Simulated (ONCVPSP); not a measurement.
# What one change does to a pseudopotential (fermium, ONCV)

```json
{
 "Element": "Fm",
 "Generator": "ONCVPSP 4.0.1",
 "Type": "optimised norm-conserving Vanderbilt (ONCV)",
 "Functional": "LDA (Perdew-Zunger)",
 "Relativity": "scalar-relativistic",
 "Frozen core": "[Xe] 4f14 5d10",
 "Valence charge": "22",
 "Reference configuration": "5f12 6s2 6p6 7s1 7p1",
 "Partial waves": "6s+7s: rc 2.05 bohr, ncon 4, nbas 8, qcut 5.4 1/bohr, 2 projectors; 6p+7p: rc 2.65 bohr, ncon 3, nbas 6, qcut 6.5 1/bohr, 2 projectors; d scattering state at 0.36 Ha: rc 2.05 bohr, ncon 4, nbas 8, qcut 4 1/bohr, 2 projectors, debl 0.4 Ha; 5f: rc 1.10 bohr, ncon 4, nbas 8, qcut 18.4 1/bohr, 3 projectors, debl 2.7 Ha",
 "Local potential": "polynomial inside 0.80 bohr (lpopt 4, dvloc0 0 Ha)",
 "Core correction": "Teter function, fcfact 3, rcfact 1.5"
}
```

In the d channel the program set the typed energies aside and used 0.050, 0.450 Ha.

All-electron outer shells of the reference configuration (LDA (Perdew-Zunger), scalar-relativistic, ld1.x):

```csv
shell,level (eV),outermost node (bohr),outermost maximum (bohr)
5d,-138.45,0.37,0.68
6s,-62.34,0.66,1.14
6p,-27.09,0.76,1.39
5f,-7.08,0.37,0.82
7s,-5.48,1.50,3.06
7p,-1.73,1.98,4.75
```

Change: all radii but the core radius scaled by about 1.11 (s 2.28, p 2.94, d 2.28, f 1.22 bohr); local potential polynomial inside 0.88 bohr (lpopt 4, dvloc0 0 Ha).

Cutoffs: the cutoffs (Ha) at which the residual kinetic energy of the hardest occupied pseudo-wave falls to 1 and 0.1 mHa per electron; they do not see the model core or the augmentation charge, which bear on the density cutoff. Errors are all-electron minus pseudo energies relative to the spin-unpolarised reference configuration.

**Question.** How do hardness, ghosts and transferability respond?

**Answer.** The potential gets softer (101 Ha and 119 Ha → 78 Ha and 90 Ha); the bound ghosts move from d, p, s to p, s; the lowest positive-energy flag moves from none to d at 52.7 eV; of the 4 tests that both files solve, the error grows in 1 and shrinks in 0 by more than 15 % and 0.3 meV (median size 6.5 → 6.9 meV). A larger radius leaves more room for a smooth pseudo-wave, so fewer plane waves are needed.

```tsv
quantity	base	changed
cutoff, loose	101 Ha	78 Ha
cutoff, tight	119 Ha	90 Ha
loose cutoff by channel	s 11 Ha, p 6.6 Ha, f 101 Ha	s 9.2 Ha, p 7.0 Ha, f 78 Ha
bound ghosts	s, p, d	s, p
GHOST(+) flags under 300 eV	none	d at 52.7 eV
error for 5f12 6s2 6p6 7s2 7p0, meV [ΔE -3.54 eV]	+2.7	+2.6
error for 5f12 6s2 6p6 7s1 7p0, meV [ΔE 3.47 eV]	-2.5	-2.5
error for 5f12 6s2 6p6 7s0 7p0, meV [ΔE 16.37 eV]	-11	-11
error for 5f12 6s2 6p6 6d1 7s0 7p0, meV [ΔE 6.88 eV]	-10	-14
rms error of d²Exc/dni dnj with the model core, mHa	1.26	1.36
```

 A true bound ghost makes a file unfit for plane-wave use even where its test errors are small: the radial tests pick states by their node count and pass the ghost by.

Timing: of two timed runs behind this, the shorter needed 7.8 s of wall time and the longer 8 s, on one thread (processor not recorded).
